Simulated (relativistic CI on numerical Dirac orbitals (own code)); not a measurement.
# Sensitivity of the levels of Db⁸⁷⁺ to α and to the nuclear radius

Calculated at this level of theory: Dirac-Coulomb-Breit CI, KLI orbitals optimised for each configuration, derivatives by finite differences, unscaled Slater integrals, QED left out (own radial code, finite nucleus).

Configurations in the expansion (outside the closed core [Ne]): 3s²3p⁶, 3s²3p⁵3d, 3s3p⁶3d, 3s²3p⁵4s, 3p⁶3d², 3p⁵3d³, 3p⁵3d²4s. Double excitations out of closed p, d and f shells are left out; levels of such configurations are missing from the list, as are those of other unlisted configurations, and high levels can miss mixing partners.

With x = (α/α₀)² − 1 an excitation energy changes as ω = ω₀ + qx; K = 2q/ω₀ is the relative enhancement. Terms are leading LS components, so labels can repeat. The field-shift factor is F = δν/δ⟨r²⟩ for the transition from the lowest level.

Lowest level 3s²3p⁶ ¹S0.

| Level | ω₀ (cm⁻¹) | q (cm⁻¹) | K | F (GHz/fm²) |
| --- | --- | --- | --- | --- |
| 3s²3p⁵3d ³P°0 | 3077541 | 382900 | 0.249 | 391 |
| 3s²3p⁵3d ³P°1 | 3237613 | 389100 | 0.24 | 398 |
| 3s²3p⁵3d ³F°3 | 3249025 | 353600 | 0.218 | 394 |
| 3s²3p⁵3d ³D°2 | 3312462 | 374200 | 0.226 | 397 |
| 3s²3p⁵3d ³F°4 | 6328589 | 3.672e+06 | 1.16 | 927 |
| 3s²3p⁵3d ¹D°2 | 6407273 | 3.693e+06 | 1.15 | 928 |
| 3s²3p⁵3d ³D°3 | 6543035 | 3.696e+06 | 1.13 | 937 |
| 3s²3p⁵3d ¹P°1 | 6913640 | 3.733e+06 | 1.08 | 918 |
| 3s²3p⁵3d ³F°2 | 19590932 | 2.678e+07 | 2.73 | -29700 |
| 3s²3p⁵3d ³D°1 | 20083135 | 2.693e+07 | 2.68 | -29800 |
| 3s²3p⁵3d ³P°2 | 22796495 | 3.016e+07 | 2.65 | -29100 |
| 3s²3p⁵3d ³F°3 | 22856613 | 3.015e+07 | 2.64 | -29200 |
| 3s3p⁶3d ³D1 | 22883842 | 2.782e+07 | 2.43 | -173000 |

At this charge energies of transitions that change n are usually good to better than 1 %, and those within a shell (Δn = 0) to a few per cent.
